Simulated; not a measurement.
```yaml
crystal:
  periodic: [false, false, false]
  atoms:
    - {symbol: C, position_ang: [-2.005381, 0.557101, 0.315288]}
    - {symbol: Nb, position_ang: [0.054570, 0.148889, -0.172086]}
    - {symbol: C, position_ang: [1.405939, 0.589966, 1.448677]}
    - {symbol: C, position_ang: [0.348929, -1.820342, -0.998623]}
    - {symbol: N, position_ang: [0.466554, 1.260077, -1.444508]}
    - {symbol: H, position_ang: [-2.664983, 0.393629, -0.543283]}
    - {symbol: H, position_ang: [-2.321550, -0.115516, 1.125562]}
    - {symbol: H, position_ang: [-2.148467, 1.589465, 0.650417]}
    - {symbol: H, position_ang: [1.291974, 1.619557, 1.803551]}
    - {symbol: H, position_ang: [1.193231, -0.088996, 2.287019]}
    - {symbol: H, position_ang: [2.452075, 0.455334, 1.154887]}
    - {symbol: H, position_ang: [1.438388, -1.930574, -1.253257]}
    - {symbol: H, position_ang: [1.388388, -1.980574, -1.303257]}
    - {symbol: H, position_ang: [-0.283132, -1.993444, -1.875578]}
    - {symbol: H, position_ang: [0.706012, 1.904449, -2.182691]}
basis:
  gaussian: {orbitals: def2-TZVPD}
magnetization: {spin_polarized: true, initial_magnetization: 2}
hamiltonian: {xc: {name: r2SCANh}, dispersion: d4}
output: {forces: true}
```

```sh
$ dft run in.yaml --threads 4 --pin off --events-out ev --progress --plain --max-ram 11315MiB
```

Shortened log:

```
Functional definition: r2SCANh
1529 factors; their error is unknown
mean field evaluation 1: about -6159.6968 eV, gradient 7.5e1 eV
mean field evaluation 2: about -6046.7220 eV, gradient 1.7e2 eV
mean field evaluation 4: about -6181.0567 eV, gradient 2.4e1 eV
mean field evaluation 8: about -6183.6808 eV, gradient 7.4e-1 eV
mean field evaluation 16: about -6183.6602 eV, gradient 6.6e-3 eV
mean field -6183.66021340 eV, -227.2453214070 hartree, gradient 6.0e-5 eV, S^2 2.011403; 2 other end points of the search recorded, 0 dependent functions left out
reference -6183.66024311 eV, -227.2453224987 hartree; 25, 23 occupied and 253, 255 virtual orbitals, 1529 factors
Total energy: -6183.74678568 eV, -227.2485028798 hartree
Atom 0 at    -2.005381     0.557101     0.315288 Å, force    -0.449533    -0.172085     0.009786 eV/Å
Atom 1 at     0.054570     0.148889    -0.172086 Å, force    -0.558762    -0.315671     2.107154 eV/Å
Atom 2 at     1.405939     0.589966     1.448677 Å, force     0.133263    -0.319144     0.366615 eV/Å
Atom 3 at     0.348929    -1.820342    -0.998623 Å, force    -7.920582     2.865703     2.357079 eV/Å
Atom 4 at     0.466554     1.260077    -1.444508 Å, force     0.525513     0.565905    -1.863902 eV/Å
Atom 5 at    -2.664983     0.393629    -0.543283 Å, force    -0.038208     0.025434     0.148701 eV/Å
Atom 6 at    -2.321550    -0.115516     1.125562 Å, force    -0.064775     0.058223    -0.070868 eV/Å
Atom 7 at    -2.148467     1.589465     0.650417 Å, force     0.059533     0.051393     0.013134 eV/Å
Atom 8 at     1.291974     1.619557     1.803551 Å, force    -0.014711    -0.010812    -0.023420 eV/Å
Atom 9 at     1.193231    -0.088996     2.287019 Å, force     0.108375     0.079035     0.062391 eV/Å
Atom 10 at     2.452075     0.455334     1.154887 Å, force    -0.014870     0.037128     0.060787 eV/Å
Atom 11 at     1.438388    -1.930574    -1.253257 Å, force  1092.571798  1087.790691  1086.284130 eV/Å
Atom 12 at     1.388388    -1.980574    -1.303257 Å, force -1085.352547 -1089.867615 -1089.221624 eV/Å
Atom 13 at    -0.283132    -1.993444    -1.875578 Å, force     1.122609    -0.818929    -0.269596 eV/Å
Atom 14 at     0.706012     1.904449    -2.182691 Å, force    -0.107103     0.030743     0.039633 eV/Å
Dipole moment:     0.382094    -0.673892    -0.377033 e Å
```

(1) Something in this input is off. What?

## Answers

(1) One atom was put on top of another. The calculation finished and met its thresholds. The result belongs to that input, not to the molecule as meant.
